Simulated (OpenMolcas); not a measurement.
Pa4+ among 6 point charges of -0.5 e arranged as a trigonal antiprism (D3d), with a polar angle of 50.4° against the regular 54.74°.

| Item | Value |
| --- | --- |
| Program | OpenMolcas 26.06 |
| Method | CASSCF |
| Basis | ANO-RCC-VDZP [8s7p5d3f1g] |
| Scalar Hamiltonian | DKH2, point nucleus |
| Active space | 1 electron in 7 orbitals (5f) |
| State averaging | 2S+1 = 2 odd, 7 roots |
| Spin-orbit coupling | state interaction with AMFI integrals over the reference wave functions |

All point charges move together. At R = 2.64 Å the width of the lowest J multiplet is 494 cm-1, and at R = 3.15 Å it is 271 cm-1.

Problem. A third run gives 407 cm-1. What distance was it run at?

Solution. With a power law R^-n the two known points give n = -ln(271 / 494) / ln(3.15 / 2.64) = 3.40. Then R = 2.64 × (494 / 407)^(1/3.40) = 2.795 Å. The run was at 2.79 Å, so the estimate is off by +0.005 Å.

Point charges carry no covalency, so the field is a model and not that of real ligands. No measured value stands beside these numbers.

Timing: 3 timed runs behind this needed 2 to 3.9 s of wall time each, on one thread of Intel Xeon Platinum 8259CL (Skylake/Cascade Lake), where recorded. Launch command: `OMP_NUM_THREADS=1 MOLCAS_MEM=2252 MOLCAS_PROJECT=a pymolcas a.inp > a.log`. Some hosts were shared with other jobs, which can slow a run.
